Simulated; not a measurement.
Species: Sm2+. Configuration: [Xe] 4f6 (the NIST ground configuration).

Calculated with a radial shooting solver on a logarithmic mesh with Libxc functionals: scalar-relativistic Kohn-Sham, SCAN, spin-polarised, spherical densities, finite nucleus; open shells are filled with parallel spins first (spin-orbit coupling, left out, can overturn this in heavy ions); meta-GGA in the generalised Kohn-Sham scheme; Fermi nuclear charge, rms radius 5.0819 fm.

Energy parts (eV):
| part | energy |
|---|---|
| total | -283757.03 |
| kinetic | 303299.47 |
| electron-nucleus | -689974.74 |
| Hartree | 109351.64 |
| exchange-correlation | -6433.40 |

Orbitals (lengths in bohr, moments of r in powers of bohr):
| orbital | occ. | eigenvalue (eV) | <1/r> |
|---|---|---|---|
| 1s up | 1 | -46756.36 | 68.81 |
| 1s down | 1 | -46756.36 | 68.81 |
| 2s up | 1 | -7672.096 | 15.95 |
| 2s down | 1 | -7672.029 | 15.95 |
| 2p up | 3 | -6841.046 | 14.95 |
| 2p down | 3 | -6841.000 | 14.95 |
| 3s up | 1 | -1700.472 | 5.841 |
| 3s down | 1 | -1698.204 | 5.848 |
| 3p up | 3 | -1438.743 | 5.498 |
| 3p down | 3 | -1436.409 | 5.505 |
| 3d up | 5 | -1084.669 | 5.210 |
| 3d down | 5 | -1082.770 | 5.216 |
| 4s up | 1 | -353.7974 | 2.442 |
| 4s down | 1 | -348.1557 | 2.440 |
| 4p up | 3 | -267.3941 | 2.249 |
| 4p down | 3 | -261.6656 | 2.247 |
| 4d up | 5 | -146.0291 | 1.973 |
| 4d down | 5 | -140.0710 | 1.970 |
| 4f up | 6 | -17.2060 | 1.379 |
| 5s up | 1 | -58.0734 | 0.9469 |
| 5s down | 1 | -55.9773 | 0.9166 |
| 5p up | 3 | -37.3740 | 0.7971 |
| 5p down | 3 | -35.8008 | 0.7753 |

The highest occupied level is 4f up at -17.206 eV. For comparison, the ionisation energy in NIST's Atomic Spectra Database is 23.6 eV (semi-empirical). In exact Kohn-Sham theory the highest level is minus the ionisation energy, but local and semilocal functionals leave it too shallow, through self-interaction and a potential that decays too fast; potentials with the right tail come closer. Spin moment in Bohr magnetons: 6. The spin density at the nucleus is 6.91 e/bohr^3 (1s 0.04, 2s -0.93, 3s -14.95, 4s 3.28, 5s 19.46). The density falls to 0.001 e/bohr^3 at r = 3.50 bohr. Summed over all electrons, <r^2> = 40.46 bohr^2, which gives a Langevin (diamagnetic) susceptibility term of -32 x 10^-6 cm^3/mol.

Empty levels of this run are not shown, since the potential may be unsettled where no density lies.

Cost: the run behind this took 0.34 s (wall time) on one thread (processor not recorded).
